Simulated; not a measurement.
Relaxation of a periodic cell of 21 atoms, B$_{9}$HCN$_{9}$O (surface hBN monolayer, adsorbate HCO), to a largest force component of 0.03 eV/Å in at most 60 steps.

The calculation used DFT PBE, scalar-relativistic, plane waves, PAW. Settings: cutoff 420 eV, k mesh 2x2x1, gaussian smearing 0.02 eV, spin collinear.

```xyz
21
Lattice="7.5300 0.0000 0.0000 -3.7650 6.5212 0.0000 0.0000 0.0000 12.0000" Properties=species:S:1:pos:R:3:forces:R:3
B 0.000 0.000 1.000 0.99 0.41 -0.08
N 1.255 0.725 1.000 0.26 -0.23 0.45
B -1.255 2.174 1.000 0.12 0.36 -0.02
N 0.000 2.898 1.000 0.24 1.04 0.26
B -2.510 4.347 1.000 3.42 2.18 -0.49
N -1.255 5.072 1.000 0.74 0.01 -0.28
B 2.510 0.000 1.000 -0.50 0.20 0.07
N 3.765 0.725 1.000 0.62 -1.10 0.48
B 1.255 2.174 1.000 -0.24 -0.78 -0.27
N 2.510 2.898 1.000 -3.22 -3.21 -5.39
B 0.000 4.347 1.000 -2.56 -1.56 0.15
N 1.255 5.072 1.000 -0.70 0.98 0.26
B 5.020 0.000 1.000 -0.86 3.78 -1.60
N 6.275 0.725 1.000 -0.51 -0.83 0.34
B 3.765 2.174 1.000 -0.54 -1.93 -1.07
N 5.020 2.898 1.000 3.62 -2.48 -6.57
B 2.510 4.347 1.000 1.81 -1.91 0.90
N 3.765 5.072 1.000 1.25 3.49 -5.91
C 3.765 3.623 1.770 -0.74 2.51 17.10
H 1.673 5.314 1.920 -0.30 -0.84 2.61
O 4.498 3.782 2.920 -2.88 -0.11 -0.95
```

Question: Where does it end, and by what steps?

Answer: The run converged. Limits of this set-up: slab without dipole correction, a typed lattice constant that wasn't relaxed here. After 18 steps the energy has fallen by 15.097 eV; C19 moved furthest, 1.72 Å. The start is strongly strained (largest force component 17 eV/Å), so its close contacts needn't be bonds. Parted: B5–C19 (1.64 → 3.26 Å), N10–C19 (1.64 → 2.61 Å), B15–C19 (1.64 → 3.26 Å), N16–C19 (1.64 → 3.53 Å), N18–C19 (1.64 → 2.61 Å).

```json
{"step": "0", "energy less start (eV)": "0.0000", "largest force component (eV/Å)": "17.099", "accepted": "yes"}
{"step": "1", "energy less start (eV)": "-5.4618", "largest force component (eV/Å)": "14.690", "accepted": "yes"}
{"step": "2", "energy less start (eV)": "-9.6090", "largest force component (eV/Å)": "8.294", "accepted": "yes"}
{"step": "3", "energy less start (eV)": "-11.7730", "largest force component (eV/Å)": "2.816", "accepted": "yes"}
{"step": "4", "energy less start (eV)": "-13.0907", "largest force component (eV/Å)": "1.598", "accepted": "yes"}
{"step": "5", "energy less start (eV)": "-13.6726", "largest force component (eV/Å)": "0.732", "accepted": "yes"}
{"step": "6", "energy less start (eV)": "-13.9500", "largest force component (eV/Å)": "1.131", "accepted": "yes"}
{"step": "7", "energy less start (eV)": "-14.2052", "largest force component (eV/Å)": "0.823", "accepted": "yes"}
{"step": "8", "energy less start (eV)": "-14.4434", "largest force component (eV/Å)": "0.792", "accepted": "yes"}
{"step": "9", "energy less start (eV)": "-14.6269", "largest force component (eV/Å)": "1.195", "accepted": "yes"}
{"step": "10", "energy less start (eV)": "-14.7732", "largest force component (eV/Å)": "1.454", "accepted": "yes"}
{"step": "11", "energy less start (eV)": "-14.8809", "largest force component (eV/Å)": "2.136", "accepted": "yes"}
{"step": "12", "energy less start (eV)": "-14.9322", "largest force component (eV/Å)": "2.877", "accepted": "yes"}
{"step": "13", "energy less start (eV)": "-15.0149", "largest force component (eV/Å)": "2.086", "accepted": "yes"}
{"step": "14", "energy less start (eV)": "-15.0542", "largest force component (eV/Å)": "1.054", "accepted": "yes"}
{"step": "15", "energy less start (eV)": "-15.0741", "largest force component (eV/Å)": "0.776", "accepted": "yes"}
{"step": "16", "energy less start (eV)": "-15.0894", "largest force component (eV/Å)": "0.134", "accepted": "yes"}
{"step": "17", "energy less start (eV)": "-15.0956", "largest force component (eV/Å)": "0.113", "accepted": "yes"}
{"step": "18", "energy less start (eV)": "-15.0972", "largest force component (eV/Å)": "0.026", "accepted": "yes"}
```

```xyz
21
Lattice="7.5300 0.0000 0.0000 -3.7650 6.5212 0.0000 0.0000 0.0000 12.0000" Properties=species:S:1:pos:R:3
B 0.132 -0.035 0.805
N 1.381 0.702 0.722
B -1.138 2.156 0.778
N 0.124 2.880 0.814
B -2.398 4.330 0.773
N -1.131 5.048 0.724
B 2.629 -0.019 0.728
N 3.891 0.703 0.727
B 1.395 2.152 0.807
N 2.633 2.863 0.881
B 0.082 4.307 0.870
N 1.331 5.078 1.267
B 5.140 0.024 0.870
N 6.396 0.701 0.814
B 3.879 2.160 0.776
N 5.143 2.877 0.778
B 2.713 4.280 1.367
N 3.899 5.057 0.876
C 2.851 4.205 3.104
H 1.192 5.158 2.321
O 3.678 3.741 3.809
```

Whether the end is a true minimum wasn't checked by a vibrational analysis.

Time of the run: 3.7 min on 2 threads of Arm Neoverse V2, on a shared host, peak memory 1 GiB.
